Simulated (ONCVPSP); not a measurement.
Sr: ONCV pseudisation with PBE, scalar-relativistic reference atom.

Input for ONCVPSP 4.0.1:

```
# ATOM AND REFERENCE CONFIGURATION
# atsym  z   nc   nv     iexc    psfile
  Sr 38.00    6    4        4      upf
#
#   n    l    f
    1    0    2.00
    2    0    2.00
    2    1    6.00
    3    0    2.00
    3    1    6.00
    3    2   10.00
    4    0    2.00
    4    1    6.00
    4    2    0.50
    5    0    1.50
#
# PSEUDOPOTENTIAL AND OPTIMIZATION
# lmax
    2
#
#   l,   rc,      ep,       ncon, nbas, qcut
    0    2.60    0.00    3    7    5.90
    1    2.45    0.00    3    8    4.40
    2    4.00    0.00    5   10    4.70
#
# LOCAL POTENTIAL
# lloc, lpopt,  rc(5),   dvloc0
    4    5    1.70   -1.00
#
# VANDERBILT-KLEINMAN-BYLANDER PROJECTORs
# l, nproj, debl
    0    2    0.70
    1    1    1.80
    2    3    1.20
#
# MODEL CORE CHARGE
# icmod, fcfact, rcfact
    0    0.00    0.00
#
# LOG DERIVATIVE ANALYSIS
# epsh1, epsh2, depsh
   -3.00    5.00    0.02
#
# OUTPUT GRID
# rlmax, drl
    6.00    0.01
#
# TEST CONFIGURATIONS
# ncnf
    4
# nvcnf
#   n    l    f
    4
    4    0    2.00
    4    1    6.00
    4    2    0.00
    5    0    2.00
#
    4
    4    0    2.00
    4    1    6.00
    4    2    0.00
    5    0    1.00
#
    4
    4    0    2.00
    4    1    6.00
    4    2    0.00
    5    0    0.00
#
    4
    4    0    2.00
    4    1    6.00
    4    2    1.00
    5    0    1.00
#
```

Command:

```bash
oncvpsp.x < Sr.dat > Sr.out
```

Resulting log (shortened: citation, most of the input echo, consistency checks and plot data are left out):

```
ONCVPSP  (Optimized Norm-Conservinng Vanderbilt PSeudopotential)
scalar-relativistic version 4.0.1

#   n    l    f        energy (Ha)
    1    0    2.00    -5.8566946E+02
    2    0    2.00    -7.9283782E+01
    2    1    6.00    -7.0444427E+01
    3    0    2.00    -1.2244159E+01
    3    1    6.00    -9.3914295E+00
    3    2   10.00    -4.6822276E+00
    4    0    2.00    -1.4813851E+00
    4    1    6.00    -8.1885305E-01
    4    2    0.50    -3.8088870E-02
    5    0    1.50    -1.2383206E-01

Reference configufation results
  iterations    21
  all-electron total energy (Ha)   -3.17945074D+03

Begin loop to  construct optimized pseudo wave functions
and semi-local pseudopoentials for all angular momenta

Calculating optimized projector #   1

 for l=   0

    Fraction of norm inside rc  0.982951
    Optimizing pswf for qcut=   5.89 a_B^-1,  ecut=  17.36 Ha
    Residual kinetic energy error=  8.75D-09 Ha

    Energy error per electron        Cutoff
         Ha          eV             Ha
         0.01000     0.27211        3.00
         0.00100     0.02721        8.51
         0.00010     0.00272       11.09
         0.00001     0.00027       13.14

Calculating optimized projector #   2

 for l=   0

    Fraction of norm inside rc  0.097073
    Optimizing pswf for qcut=   5.89 a_B^-1,  ecut=  17.36 Ha
    Residual kinetic energy error=  1.07D-08 Ha

    Energy error per electron        Cutoff
         Ha          eV             Ha
         0.01000     0.27211        2.17
         0.00100     0.02721        6.53
         0.00010     0.00272        9.98
         0.00001     0.00027       12.39

Calculating optimized projector #   1

 for l=   1

    Fraction of norm inside rc  0.918434
    Optimizing pswf for qcut=   4.40 a_B^-1,  ecut=   9.67 Ha
    Residual kinetic energy error=  1.39D-05 Ha

    Energy error per electron        Cutoff
         Ha          eV             Ha
         0.01000     0.27211        5.54
         0.00100     0.02721        7.19
         0.00010     0.00272        8.64
         0.00001     0.00027       10.10

   Wellstate for l =  2  n =  7
     eigenvalue =   1.1619
     asymptotic potential =   1.6619
     half-point radius =  7.6287

   Wellstate for l =  2  n =  8
     eigenvalue =   2.3619
     asymptotic potential =   2.8619
     half-point radius =  6.5754

Calculating optimized projector #   1

 for l=   2

    Fraction of norm inside rc  0.626446
    Optimizing pswf for qcut=   4.70 a_B^-1,  ecut=  11.03 Ha
    Residual kinetic energy error=  3.23D-09 Ha

    Energy error per electron        Cutoff
         Ha          eV             Ha
         0.01000     0.27211        4.35
         0.00100     0.02721        6.02
         0.00010     0.00272        7.30
         0.00001     0.00027        8.38

Calculating optimized projector #   2

 for l=   2

    Fraction of norm inside rc  0.263514
    Optimizing pswf for qcut=   4.70 a_B^-1,  ecut=  11.03 Ha
    Residual kinetic energy error=  9.15D-07 Ha

    Energy error per electron        Cutoff
         Ha          eV             Ha
         0.01000     0.27211        6.06
         0.00100     0.02721        7.73
         0.00010     0.00272        8.92
         0.00001     0.00027       10.06

Calculating optimized projector #   3

 for l=   2

    Fraction of norm inside rc  0.264756
    Optimizing pswf for qcut=   4.70 a_B^-1,  ecut=  11.03 Ha
    Residual kinetic energy error=  3.04D-05 Ha

    Energy error per electron        Cutoff
         Ha          eV             Ha
         0.01000     0.27211        7.68
         0.00100     0.02721        9.05
         0.00010     0.00272       10.60
         0.00001     0.00027       19.71

Construct Vanderbilt / Kleinmman-Bylander projectors

B matrix Hermiticity error, ll=   0
   1   2    7.1031E-05

  Orthonormal projector coefficients  4.7540E+00  8.6301E-01

B matrix Hermiticity error, ll=   2
   1   2    2.1699E-05
   1   3   -5.3836E-05
   2   3    4.1849E-05

  Orthonormal projector coefficients  1.9560E+00 -5.0124E-01 -2.2902E-01

Pseudoatom total energy  -30.898077

Diagnostic tests using Vanderbilt-Kleinman-Bylander pseudopotentials
  1 or more projectors used as specified by nproj input data

   l    rcore       rmatch      e in        delta e   norm test  slope test

   0   2.6089701   2.6881840  -1.4813851   0.0000002   1.0000943   1.0000838
   0   2.6089701   2.6881840  -0.1238321   0.0000010   1.0000165   1.0000029

   1   2.4574760   2.5320903  -0.8188530  -0.0000103   0.9999859   0.9999782

   2   4.0135041   4.1353627  -0.0380889   0.0000000   1.0000035   1.0000033
   2   4.0135041   4.1353627   1.1619111   0.0000002   1.0000604   1.0000604
   2   4.0135041   4.1353627   2.3619111   0.0000186   1.0000791   1.0000791

 Testing for bound ghosts
   n   l    E NL Schr. Eq   E Basis Diag.   E Cutoff

   1   0       -1.481385       -1.481383     28.10
   2   0       -0.123831       -0.109730     28.10

   2   1       -0.818863       -0.818849     37.07

   3   2       -0.038089       -0.037209     42.04

 Testing for highly-localized positive-energy ghosts
       l    <radius>/rc     E Basis Diag.   E Cutoff

Test configuration 0

   n   l     f        eae           eps        diff
   1   0  2.0000 -585.66945862
   2   0  2.0000  -79.28378153
   2   1  6.0000  -70.44442702
   3   0  2.0000  -12.24415948
   3   1  6.0000   -9.39142946
   3   2 10.0000   -4.68222763
   4   0  2.0000   -1.48138511   -1.48138489    2.22D-07
   4   1  6.0000   -0.81885305   -0.81886334   -1.03D-05
   4   2  0.5000   -0.03808887   -0.03808885    2.37D-08
   5   0  1.5000   -0.12383206   -0.12383109    9.78D-07

    Total energies and differences
      AE_ref= -3.17945074D+03  AE_tst= -3.17945074D+03  dif=  0.00D+00
      PS_ref= -3.08980774D+01  PS_tst= -3.08980774D+01  dif=  1.17D-13
      PSP excitation error= -1.17D-13

Test configuration 1

   n   l     f        eae           eps        diff
   1   0  2.0000 -585.68928267
   2   0  2.0000  -79.30605834
   2   1  6.0000  -70.46650741
   3   0  2.0000  -12.26617313
   3   1  6.0000   -9.41346860
   3   2 10.0000   -4.70447241
   4   0  2.0000   -1.50306254   -1.50073229    2.33D-03
   4   1  6.0000   -0.83869822   -0.83722422    1.47D-03
   5   0  2.0000   -0.12958662   -0.12953131    5.53D-05

    Total energies and differences
      AE_ref= -3.17945074D+03  AE_tst= -3.17949285D+03  dif= -4.21D-02
      PS_ref= -3.08980774D+01  PS_tst= -3.09403053D+01  dif= -4.22D-02
      PSP excitation error=  1.20D-04

Test configuration 2

   n   l     f        eae           eps        diff
   1   0  2.0000 -585.92572356
   2   0  2.0000  -79.54203432
   2   1  6.0000  -70.70250960
   3   0  2.0000  -12.50169746
   3   1  6.0000   -9.64896397
   3   2 10.0000   -4.93992021
   4   0  2.0000   -1.73573789   -1.73353891    2.20D-03
   4   1  6.0000   -1.06992142   -1.06831574    1.61D-03
   5   0  1.0000   -0.30679261   -0.30665546    1.37D-04

    Total energies and differences
      AE_ref= -3.17945074D+03  AE_tst= -3.17927657D+03  dif=  1.74D-01
      PS_ref= -3.08980774D+01  PS_tst= -3.07241046D+01  dif=  1.74D-01
      PSP excitation error=  2.00D-04

Test configuration 3

psatom: WARNING lschvkbb convergence error n,l,iter=   3   2   3
ea(ii),et,emin,emax -3.808885E-02 -4.189773E-02 -4.189773E-02 -4.189773E-02
run_config: WARNING for fully non-local PS atom, stg. 1
 WARNING no output for configuration 4

Test configuration 4

   n   l     f        eae           eps        diff
   1   0  2.0000 -585.65731527
   2   0  2.0000  -79.26958877
   2   1  6.0000  -70.43039924
   3   0  2.0000  -12.23010416
   3   1  6.0000   -9.37735004
   3   2 10.0000   -4.66797563
   4   0  2.0000   -1.46719872   -1.46868841   -1.49D-03
   4   1  6.0000   -0.80607734   -0.80687376   -7.96D-04
   4   2  1.0000   -0.03348209   -0.03355941   -7.73D-05
   5   0  1.0000   -0.12091683   -0.12080213    1.15D-04

    Total energies and differences
      AE_ref= -3.17945074D+03  AE_tst= -3.17940742D+03  dif=  4.33D-02
      PS_ref= -3.08980774D+01  PS_tst= -3.08547861D+01  dif=  4.33D-02
      PSP excitation error=  2.73D-05
```

The run took about 5.5 s on one core of a shared server CPU.
